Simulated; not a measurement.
The cluster Si4C. The state is a singlet with charge 0. Geometry B3LYP-D4/def2-SVP, basis def2-TZVP.

Cartesian coordinates in Å:
```
Si -2.103 0.700 -3.183
Si 2.125 -0.722 3.163
Si 0.918 -0.304 1.396
Si -0.933 0.319 -1.383
C -0.008 0.008 0.007
```

```json
{"run": "A", "HOMO (eV)": "-5.81", "LUMO (eV)": "-4.29"}
{"run": "B", "HOMO (eV)": "-7.32", "LUMO (eV)": "-1.22"}
{"run": "C", "HOMO (eV)": "-5.32", "LUMO (eV)": "-4.63"}
{"run": "D", "HOMO (eV)": "-5.48", "LUMO (eV)": "-4.73"}
{"run": "E", "HOMO (eV)": "-5.61", "LUMO (eV)": "-4.28"}
```

B3LYP takes the VWN-RPA correlation. Another isomer (singlet) lies 4.48 eV lower at PBE0-D4/def2-TZVP; other spin states weren't run for this one.

Problem. The runs used B3LYP, HF, PBE, PBE0, r2SCAN. Estimate which is which.

Solution. A PBE0 (25 % exact exchange); B HF (100 % exact exchange); C PBE (0 % exact exchange); D r2SCAN (0 % exact exchange); E B3LYP (20 % exact exchange). Exact exchange lowers occupied and raises empty levels; among semilocal functionals meta-GGAs tend to open the gap a little, and such runs are hard to tell apart. The gap grows from 0.69 eV (PBE) to 6.09 eV (HF).

Run times: 5 timed runs behind this (inputs of 5 atoms) took 1.7 to 5.5 s of wall time each (median 3.2 s), on 4 threads of Arm Neoverse V1. Among them: B3LYP-D4/def2-TZVP single point, 2.2 s; PBE0-D4/def2-TZVP single point, 3.4 s. This isn't a like-for-like benchmark. The hosts were shared with other jobs. The program was a development build.
